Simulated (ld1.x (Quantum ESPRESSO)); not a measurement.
The numbers below are computed, except where a source is named.
Pseudopotentials across the periodic table

Generated with ld1.x 7.5 (TM, RRKJ, ultrasoft, PAW), atompaw 4.2 or ONCVPSP 4.0.1. The cutoff is in Ry: for ld1.x and atompaw files where the sum of valence levels is converged to 10 mRy in a Bessel basis, for ONCV files where the hardest occupied wave has 1 mHa per electron of residual kinetic energy. The error is the largest all-electron minus pseudo excitation energy over each file’s own test configurations (ionisations up to +4, promotions, holes and added fractions of an electron), all of which were solved. The labels leave out finer settings (local radius, basis sizes, second energies), which also bear on the numbers. Spin-polarised tests are not counted. The rows are a selection from randomly drawn settings: files with unsolved tests, undetermined cutoffs or missed reference levels are left out.

A true bound ghost makes a file unfit for plane-wave use even where its test errors are small: the radial tests pick states by their node count and pass the ghost by.

| element | potential | cutoff (Ry) | largest error (meV) | bound ghosts |
| --- | --- | --- | --- | --- |
| Br | TM, BLYP, scalar-relativistic, rc 1.25/1.70/1.80 (spd), local s, core correction no, reference 4s1 4p6 | 45 | +34 | p, d |
| Cd | TM, PBE, scalar-relativistic, rc 2.30/1.50/1.65 (spd), local d, core correction no, reference 4p6 4d10 5s2 5p0 | 70 | +38 | s |
| At | TM, PBE, scalar-relativistic, rc 1.60/2.30/2.30 (spd), local s, core correction yes, reference 6s2 6p5 | 35 | -296 | d |
| U | TM, LDA (PZ), scalar-relativistic, rc 3.35/2.10/3.00/1.60 (spdf), local smoothed, core correction no, reference 5f3 6p6 6d1 7s1.75 7p0 | 100 | -325 | none |

Question: Fill in the row for Cl: TM, LDA (PZ), scalar-relativistic, rc 1.46/1.36 (sp), local smoothed, core correction no, reference 3s2 3p4.

Answer: cutoff 45 Ry, largest error +309 meV, bound ghosts: none.

Question: Fill in the row for O: ultrasoft, PBEsol, non-relativistic, rc 0.80/1.30/1.10 (spd), local smoothed, core correction yes, reference 2s2 2p4.

Answer: cutoff 50 Ry, largest error +138 meV, bound ghosts: none.

Timing: 6 timed runs behind this needed 0.98 to 3.8 s of wall time each (median 2.1 s), on one thread (processor not recorded).
